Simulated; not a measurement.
**MP2, SCS-MP2 and SOS-MP2 from spin components**

System: C₆H₈ (SMILES C1=CCC=CC1), singlet, geometry from GFN2-xTB. Level: MP2/pcseg-0 run with an electronic-structure code. Sums are taken with unrounded values, so a last digit can differ.

Input for the program:
Input:
```yaml
crystal:
  periodic: [false, false, false]
  atoms:
    - {symbol: C, position_ang: [-0.29822504, 1.36188295, -0.20167016]}
    - {symbol: C, position_ang: [0.97250945, 1.00260730, -0.18258738]}
    - {symbol: C, position_ang: [1.43515749, -0.40576308, 0.02155194]}
    - {symbol: C, position_ang: [0.29822504, -1.36188295, 0.20167016]}
    - {symbol: C, position_ang: [-0.97250945, -1.00260730, 0.18258738]}
    - {symbol: C, position_ang: [-1.43515749, 0.40576308, -0.02155194]}
    - {symbol: H, position_ang: [-0.57517172, 2.39681663, -0.35348488]}
    - {symbol: H, position_ang: [1.75435569, 1.73818772, -0.31850208]}
    - {symbol: H, position_ang: [2.09477816, -0.45150421, 0.89757240]}
    - {symbol: H, position_ang: [2.04517656, -0.71898807, -0.83540218]}
    - {symbol: H, position_ang: [0.57517172, -2.39681663, 0.35348488]}
    - {symbol: H, position_ang: [-1.75435569, -1.73818772, 0.31850208]}
    - {symbol: H, position_ang: [-2.04517656, 0.71898807, 0.83540218]}
    - {symbol: H, position_ang: [-2.09477816, 0.45150421, -0.89757240]}
basis:
  gaussian:
    orbitals: pcseg-0.json
magnetization: {spin_polarized: false}
correlation: {method: mp2}
```
The basis file holds pcseg-0 in the JSON format of the Basis Set Exchange.

It gave an SCF energy of -231.182404 Eh, a same-spin correlation energy of -0.124395 Eh and an opposite-spin one of -0.406783 Eh.

Problem. Work out the MP2, SCS-MP2 (6/5 and 1/3) and SOS-MP2 (1.3 and 0) correlation and total energies.

Solution. MP2: -0.406783 + (-0.124395) = -0.531178 Eh, total -231.713582 Eh, as the program printed. SCS-MP2: 1.2 × (-0.406783) + (-0.124395)/3 = -0.529605 Eh, total -231.712008 Eh. SOS-MP2: 1.3 × (-0.406783) = -0.528818 Eh, total -231.711222 Eh. Opposite spins carry 77 % of the MP2 correlation; same-spin pairs are already kept apart by exchange.
